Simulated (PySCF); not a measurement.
Co(Cp)(CO)2 (C7H5CoO2), SMILES [Co+](<-[C-]#[O+])<-[C-]#[O+].c1[cH-]ccc1 (of its parts, which are bonded in the computed structure), neutral, multiplicity 1. Atoms are numbered in the order given.

```xyz
15

Co     0.0934     0.0554     0.1085
C     -0.3954    -1.6294    -0.9874
C      0.0055    -0.6130    -1.8860
C     -0.8549     0.4999    -1.6609
C     -1.8485     0.1346    -0.6910
C     -1.5552    -1.1735    -0.2625
H      0.0747    -2.6053    -0.8734
H      0.8442    -0.6513    -2.5779
H     -0.7969     1.4601    -2.1722
H     -2.6542     0.7712    -0.3307
H     -2.0958    -1.7438     0.4909
O      1.0848     2.6919     0.6793
C      0.6946     1.6358     0.4636
O      1.4571    -1.1699     2.3228
C      0.9159    -0.6717     1.4438
```

Geometry optimised at PBE0-D3(BJ)/def2-SVP. The spin state was assumed, not searched. The isomer is the one that the SMILES or the coordinates give; other isomers of the formula were not compared.

All values below come from KT2/pcSseg-1 in PySCF.

GIAO shieldings, no solvent; atoms listed in one row are averaged. δ = σ(ref) − σ: ¹³C against TMS (σ = 185.1 ppm); ¹H against TMS (σ = 31.47 ppm); ¹⁷O against H2O (σ = 330.4 ppm), references at their B3LYP-D3(BJ)/def2-TZVP geometries, non-relativistic.

Estimate the chemical shifts. (Estimate from the structure and the level; the computed values follow.)


| nucleus | atoms | count | δ (ppm) |
|---|---|---|---|
| ¹³C | C13, C15 | 2 | 204.7 |
| ¹³C | C2, C3, C4, C5, C6 | 5 | 83.5 |
| ¹H | H8 | 1 | 5.45 |
| ¹H | H10 | 1 | 5.32 |
| ¹H | H11 | 1 | 5.12 |
| ¹H | H7 | 1 | 4.83 |
| ¹H | H9 | 1 | 4.65 |
| ¹⁷O | O12 | 1 | 400.5 |
| ¹⁷O | O14 | 1 | 399.2 |
